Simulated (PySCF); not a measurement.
Stepwise substitution at one centre (Al N(CH3)2-I). All species are isolated molecules in the gas phase. One relaxed conformer stands for each flexible species; it need not be the lowest. Strings in code marks are SMILES.

These are B3LYP-D3(BJ)/def2-TZVP // B3LYP-D3(BJ)/def2-SVP in PySCF values and carry that method's errors. B3LYP has the VWN-RPA correlation part, as in Gaussian. Excitations are Tamm–Dancoff values on a coarser integration grid. The basis has no diffuse functions, so Rydberg states are missing or too high.

```json
[
 {"species": "0 of 3 N(CH3)2 replaced by I (`C[N](C)[Al]([N](C)C)[N](C)C`)", "S1 excitation (TDA) (eV)": "4.74", "T1 excitation (TDA) (eV)": "4.57"},
 {"species": "1 of 3 N(CH3)2 replaced by I (`C[N]([Al]([N](C)C)[I])C` (C–N–Al–I torsion -20°, I–Al–N–C torsion -20°))", "S1 excitation (TDA) (eV)": "(withheld)", "T1 excitation (TDA) (eV)": "4.25"},
 {"species": "2 of 3 N(CH3)2 replaced by I (`[I][Al]([N](C)C)[I]` (C–N–Al–I torsion 0°))", "S1 excitation (TDA) (eV)": "(withheld)", "T1 excitation (TDA) (eV)": "3.99"},
 {"species": "3 of 3 N(CH3)2 replaced by I (`[I][Al]([I])[I]`)", "S1 excitation (TDA) (eV)": "4.35", "T1 excitation (TDA) (eV)": "4.09"}
]
```

Fill in the missing entries.


- 1 of 3 N(CH3)2 replaced by I (`C[N]([Al]([N](C)C)[I])C` (C–N–Al–I torsion -20°, I–Al–N–C torsion -20°)), S1 excitation (TDA) (eV): 4.48
- 2 of 3 N(CH3)2 replaced by I (`[I][Al]([N](C)C)[I]` (C–N–Al–I torsion 0°)), S1 excitation (TDA) (eV): 4.27
